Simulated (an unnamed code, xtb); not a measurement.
Molecule: sum formula SnCl3F (charge 0, singlet). SMILES: [F][Sn]([Cl])([Cl])[Cl]

Atoms: F1, Sn2, Cl3, Cl4, Cl5. Bonds: F1-Sn2, Sn2-Cl3, Sn2-Cl4, Sn2-Cl5.

Optimised bond lengths (Å) and angles (degrees) at several levels: GFN-FF with xtb; GFN2-xTB with xtb; PBE/def2-TZVP with the unnamed code.

```csv
coordinate,GFN-FF,GFN2-xTB,PBE/def2-TZVP
F1-Sn2,1.902,1.992,(withheld)
Sn2-Cl3,2.373,2.298,(withheld)
F1-Sn2-Cl3,109.8,105.8,(withheld)
Cl3-Sn2-Cl4,109.1,112.9,(withheld)
```

**Question.** Fill in the missing entries.

**Answer.** 
- F1-Sn2, PBE/def2-TZVP: 1.920
- Sn2-Cl3, PBE/def2-TZVP: 2.308
- F1-Sn2-Cl3, PBE/def2-TZVP: 107.3
- Cl3-Sn2-Cl4, PBE/def2-TZVP: 111.5
